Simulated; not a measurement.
`[OH][K]` + H₂S → `[SH][K]` + H₂O at 298.15 K and 1 bar (ligand exchange at a K–O bond).

Calculated with an electronic-structure code (gas phase, PBE0-D4/def2-TZVP geometries, no zero-point term in ΔE). CBS: MP2 limit from def2 TZ/QZ plus the TZ coupled-cluster correction, frozen cores. This one scheme is used for every species. For K outer-core shells are correlated without core-valence functions, which leaves a few kJ/mol of doubt a bond. Scalar relativity is left out up to krypton.

```tsv
species	CCSD(T)/CBS energy (Eh)	H − E (kJ/mol)	S (J/(mol·K))
`[OH][K]`	-675.23723	41.8	235.2
H₂S	-398.97279	49.9	205.7
`[SH][K]`	-997.85519	31.7	267.7
H₂O	-76.37941	66.4	188.7
```

H − E and S are ideal-gas, rigid-rotor, harmonic terms from PBE0-D4/def2-TZVP. 1 Eh = 2625.50 kJ/mol, R = 8.31446 J/(mol·K).

**Question.** By hand: ΔE, ΔH, ΔS and ΔG.

**Answer.** ΔE = (-997.85519) + (-76.37941) − (-675.23723) − (-398.97279) = -0.02458 Eh = -64.5 kJ/mol. Δ(H − E) = 31.7 + 66.4 − 41.8 − 49.9 = 6.4, so ΔH = -58.1 kJ/mol. ΔS = 267.7 + 188.7 − 235.2 − 205.7 = 15.5 J/(mol·K). ΔG = -58.1 − 298.15 × (15.5)/1000 = -62.7 kJ/mol.

**Question.** By hand: the equilibrium constant, and the temperature at which ΔG would vanish if ΔH and ΔS stayed fixed.

**Answer.** log₁₀ K = −ΔG/(RT ln 10) = 11.0. ΔH and −TΔS have one sign here, so there is no such temperature.

ΔH outweighs TΔS. A doubt of 5 kJ/mol in ΔE shifts log₁₀ K by 0.9 here. These are equilibria of isolated gas molecules and say nothing of rates. Largest T1 diagnostic: 0.011 (customary marks: 0.02 for closed shells, 0.045 for open ones).

Wall times of runs on species here (3 atoms): PBE0-D4/def2-TZVP relaxation (4 runs), 0.6 to 7.5 s each; PBE0-D4/def2-TZVP vibrational analysis (4 runs), 0.8 to 11 s each. They ran on 2 threads of AMD EPYC 7R13 (where recorded). Some hosts were shared, and the program was a development build.
